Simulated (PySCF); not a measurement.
HNP, charge +1, singlet, geometry from GFN2-xTB, atoms displaced at random by about 0.03 Å a coordinate.

Here is a job for PySCF.
```python
from pyscf import gto, scf, dft

mol = gto.M(
    atom='''
N     0.014139   -0.007476   -0.881767
P    -0.000069    0.000071    0.515673
H     0.013571   -0.039290   -1.864094
''',
    basis='6-31g',
    charge=1,
    spin=0,
    verbose=3,
)

mf = dft.RKS(mol)
mf.xc = 'r2scan'
mf.kernel()
g = mf.nuc_grad_method()
grad = g.kernel()
```

Question: What does this run give for the number of basis functions, nuclear repulsion energy, total energy, Mulliken (on the basis functions themselves) charges in atom order, HOMO-LUMO gap?

Answer: 
```
Quantity                                                                                 Value
------------------------------------------------------------------  --------------------------
number of basis functions                                                                   24
nuclear repulsion energy                                                            46.8622 Eh
total energy                                                                      -396.2183 Eh
Mulliken (on the basis functions themselves) charges in atom order  N1 -0.53, P2 1.07, H3 0.47
HOMO-LUMO gap                                                                          7.22 eV
```
